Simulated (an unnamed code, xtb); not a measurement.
**Two structures of CH2MgOSi**

Structure a is `C=[Si]1[O][Mg]1`, a singlet and structure b is a triplet given by its coordinates. Both are isolated molecules in the gas phase, relaxed with B3LYP-D3(BJ)/def2-SVP.

a (Å):

```xyz
6

C    -2.5357    1.9849   -0.4686
Mg   -0.0936   -1.4510   -0.4047
O    -1.8792   -1.0216    0.1349
Si   -1.6582    0.5290   -0.3114
H    -3.4983    2.1114    0.0411
H    -2.0770    2.8699   -0.9158
```

b (Å):

```yaml
atoms:
  - { symbol: C, position_ang: [-1.7663, 1.6108, -0.0814] }
  - { symbol: Mg, position_ang: [-3.4871, 0.3322, -1.2650] }
  - { symbol: O, position_ang: [-2.2046, -1.0722, -0.6852] }
  - { symbol: Si, position_ang: [-1.3072, -0.1567, 0.2853] }
  - { symbol: H, position_ang: [-1.7204, 2.3056, 0.7709] }
  - { symbol: H, position_ang: [-1.1894, 2.0342, -0.9260] }
```

Close contacts (Å): C1–Mg2 2.45, C1–Si4 1.86, Mg2–O3 1.99, Mg2–Si4 2.72, O3–Si4 1.61, C1–H5 1.10, C1–H6 1.11.

Q: Estimate E(b) − E(a) at the level CCSD(T)/def2-TZVPP.

A: Calculated at CCSD(T)/def2-TZVPP: E(b) − E(a) = −1.02 kcal/mol, so structure b lies lower.

The same difference at several levels:

```json
{"level": "HF/STO-3G", "geometry": "GFN2-xTB", "E(b) − E(a) (kcal/mol)": "−79.44", "departure from the last row (kcal/mol)": "−78.42", "job, with rough time for the two": "single point, 0.48 s"}
{"level": "r2SCAN-D4/def2-SVP", "geometry": "GFN2-xTB", "E(b) − E(a) (kcal/mol)": "−12.75", "departure from the last row (kcal/mol)": "−11.73", "job, with rough time for the two": "single point, 4 s"}
{"level": "B3LYP-D3(BJ)/def2-SVP", "geometry": "B3LYP-D3(BJ)/def2-SVP", "E(b) − E(a) (kcal/mol)": "−6.29", "departure from the last row (kcal/mol)": "−5.28", "job, with rough time for the two": "optimisation, 68 s"}
{"level": "HF/def2-TZVPP", "geometry": "B3LYP-D3(BJ)/def2-SVP", "E(b) − E(a) (kcal/mol)": "−30.19", "departure from the last row (kcal/mol)": "−29.17", "job, with rough time for the two": "part of the CCSD(T) run"}
{"level": "MP2/def2-TZVPP", "geometry": "B3LYP-D3(BJ)/def2-SVP", "E(b) − E(a) (kcal/mol)": "+1.56", "departure from the last row (kcal/mol)": "+2.58", "job, with rough time for the two": "part of the CCSD(T) run"}
{"level": "CCSD(T)/def2-TZVPP", "geometry": "B3LYP-D3(BJ)/def2-SVP", "E(b) − E(a) (kcal/mol)": "−1.02", "departure from the last row (kcal/mol)": "", "job, with rough time for the two": "single point, 3.8 min"}
```

MP2/def2-TZVPP puts the two in the other order. The largest departure from CCSD(T)/def2-TZVPP is that of HF/STO-3G, 78.42 kcal/mol. At CCSD(T)/def2-TZVPP a singlet with the links of b lies below this triplet.

With harmonic frequencies from B3LYP-D3(BJ)/def2-SVP (ideal gas, rigid rotor, one conformer each, 298.15 K, 1 atm): on the last row, ΔE + ΔZPE = −0.90, ΔH = −1.25, ΔG = −0.90 kcal/mol.

The T1 diagnostic of structure a is large, so the coupled-cluster value is less sure. Open shells are spin-unrestricted. The correlated steps freeze 8 core orbitals; the last core shell of Mg is correlated, in a basis made for valence electrons. ΔG holds the spin degeneracy. Codes used: unnamed code, xtb 6.7.1; the last row on 2 threads of Arm Neoverse V1 on a shared host.

Wall time of the runs with 6 atoms in the input: unnamed code (10 runs), 0.14 s to 3.1 min each. They ran on 2 threads of Arm Neoverse V1. The times give a sense of scale. The machines were shared, and the unnamed code was a development build.
